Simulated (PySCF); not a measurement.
Isomers of C3H7NO2Si.

All values: CAM-B3LYP/def2-SVPD (PySCF) at GFN2-xTB geometries, gas phase, one conformer each. Core orbitals are frozen in the response; Δα² is half the sum of the squared differences of the principal polarisabilities.

**Question.** Rank by HOMO–LUMO gap, lowest first.
A. `[CH3:1][C:2](=[O:3])[SiH2:4][NH:5][CH:6]=[O:7]` with C1–C2–Si4–N5 -179°, C2–Si4–N5–C6 179°, Si4–N5–C6–O7 0°
B. `[CH2:1]=[N:2][C:3](=[CH2:4])[O:5][SiH2:6][OH:7]` with C1–N2–C3–C4 43°, N2–C3–O5–Si6 -4°, C3–O5–Si6–O7 179°, O5–Si6–O7–H 179°
C. `[CH2:1]=[N:2][SiH2:3][O:4][C:5]([CH3:6])=[O:7]` with C1–N2–Si3–O4 -136°, N2–Si3–O4–C5 -167°, Si3–O4–C5–C6 178°
D. `[CH2:1]=[N:2][C:3](=[O:4])[CH2:5][O:6][SiH3:7]` with C1–N2–C3–O4 -93°, N2–C3–C5–O6 174°, C3–C5–O6–Si7 -3°
E. `[H]/[N:4]=[CH:3]/[C:2](=[CH2:1])[O:5][SiH2:6][OH:7]` with C1–C2–C3–N4 -177°, C1–C2–O5–Si6 -150°, C2–O5–Si6–O7 -62°, O5–Si6–O7–H 36°

**Answer.** B (7.58 eV), E (7.95 eV), A (8.41 eV), D (8.55 eV), C (8.73 eV).

**Question.** Rank by dipole moment, highest first.
A. `[H]/[N:4]=[CH:3]/[C:2](=[CH2:1])[O:5][SiH2:6][OH:7]` with C1–C2–C3–N4 -177°, C1–C2–O5–Si6 -150°, C2–O5–Si6–O7 -62°, O5–Si6–O7–H 36°
B. `[CH2:1]=[N:2][SiH2:3][O:4][C:5]([CH3:6])=[O:7]` with C1–N2–Si3–O4 -136°, N2–Si3–O4–C5 -167°, Si3–O4–C5–C6 178°
C. `[CH3:1][C:2](=[O:3])[SiH2:4][NH:5][CH:6]=[O:7]` with C1–C2–Si4–N5 -179°, C2–Si4–N5–C6 179°, Si4–N5–C6–O7 0°
D. `[CH2:1]=[N:2][C:3](=[O:4])[CH2:5][O:6][SiH3:7]` with C1–N2–C3–O4 -93°, N2–C3–C5–O6 174°, C3–C5–O6–Si7 -3°

**Answer.** D (5.17 D), A (4.02 D), B (2.76 D), C (2.25 D).

**Question.** Rank by HOMO energy, highest first.
A. `[CH2:1]=[N:2][C:3](=[O:4])[CH2:5][O:6][SiH3:7]` with C1–N2–C3–O4 -93°, N2–C3–C5–O6 174°, C3–C5–O6–Si7 -3°
B. `[CH2:1]=[N:2][C:3](=[CH2:4])[O:5][SiH2:6][OH:7]` with C1–N2–C3–C4 43°, N2–C3–O5–Si6 -4°, C3–O5–Si6–O7 179°, O5–Si6–O7–H 179°
C. `[H]/[N:4]=[CH:3]/[C:2](=[CH2:1])[O:5][SiH2:6][OH:7]` with C1–C2–C3–N4 -177°, C1–C2–O5–Si6 -150°, C2–O5–Si6–O7 -62°, O5–Si6–O7–H 36°

**Answer.** B (-7.90 eV), C (-8.60 eV), A (-9.13 eV).

All values together:

```
               SMILES  μ (D)  HOMO (eV)  LUMO (eV)  α (Å³)  Δα (Å³)
     C=N[SiH2]OC(C)=O   2.76      -8.67       0.06   11.11     5.12
[H]/N=C/C(=C)O[SiH2]O   4.02      -8.60      -0.65   11.61     6.06
     C=NC(=O)CO[SiH3]   5.17      -9.13      -0.59   11.48     5.98
     C=NC(=C)O[SiH2]O   2.24      -7.90      -0.32   11.56     4.69
     CC(=O)[SiH2]NC=O   2.25      -8.65      -0.23   11.12     4.69
```

Conformers: `[CH2:1]=[N:2][SiH2:3][O:4][C:5]([CH3:6])=[O:7]` with C1–N2–Si3–O4 -136°, N2–Si3–O4–C5 -167°, Si3–O4–C5–C6 178°; `[H]/[N:4]=[CH:3]/[C:2](=[CH2:1])[O:5][SiH2:6][OH:7]` with C1–C2–C3–N4 -177°, C1–C2–O5–Si6 -150°, C2–O5–Si6–O7 -62°, O5–Si6–O7–H 36°; `[CH2:1]=[N:2][C:3](=[O:4])[CH2:5][O:6][SiH3:7]` with C1–N2–C3–O4 -93°, N2–C3–C5–O6 174°, C3–C5–O6–Si7 -3°; `[CH2:1]=[N:2][C:3](=[CH2:4])[O:5][SiH2:6][OH:7]` with C1–N2–C3–C4 43°, N2–C3–O5–Si6 -4°, C3–O5–Si6–O7 179°, O5–Si6–O7–H 179°; `[CH3:1][C:2](=[O:3])[SiH2:4][NH:5][CH:6]=[O:7]` with C1–C2–Si4–N5 -179°, C2–Si4–N5–C6 179°, Si4–N5–C6–O7 0°.

Run times: 5 timed runs behind this (TDDFT CAM-B3LYP/def2-SVPD; inputs of 14 atoms) took 27 to 76 s of wall time each (median 69 s), on one thread of various Arm Neoverse and Intel Xeon processors. The hosts were shared with other jobs, which can slow a run.
